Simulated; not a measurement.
Kinetic energies: the exact non-interacting value of the Kohn-Sham orbitals and orbital-free approximations, as 100 (|E| - |E exact|)/|E exact|, negative where the magnitude is too small. Species: Mn+ [Ar] 3d5 4s1; Bk4+ [Rn] 5f7; Hf4+ [Xe] 4f14; Cd2+ [Kr] 4d10. Method: non-relativistic Kohn-Sham, exchange-only B88, spin-polarised, spherical densities, point nucleus; computed with a radial shooting solver on a logarithmic mesh with Libxc functionals. Every spin shell is full or empty, so the densities are truly spherical. Functionals are evaluated on that one density, not self-consistently.

functional           Mn+     Bk4+     Hf4+     Cd2+
exact (hartree)  1149.74  29097.2  14319.2  5464.32
Thomas-Fermi       -6.62    -4.32    -4.83    -5.35
TF + vW/9          -0.76    -0.64    -0.75    -0.67
TF + vW/5          +3.93    +2.31    +2.51    +3.07
LC94               -0.01    +0.04    -0.04    +0.07
APBEK              +0.09    +0.06    -0.01    +0.13
revAPBEK           +0.36    +0.18    +0.14    +0.31
Perdew 92          -0.75    -0.63    -0.74    -0.66
Thakkar            -0.39    -0.82    -0.80    -0.55
Pearson            -1.33    -0.77    -0.92    -0.93
PG1               +20.30   +11.53   +12.89   +15.33

Cost: 4 timed runs behind this took 0.24 to 0.45 s of wall time each, on one thread (processor not recorded).
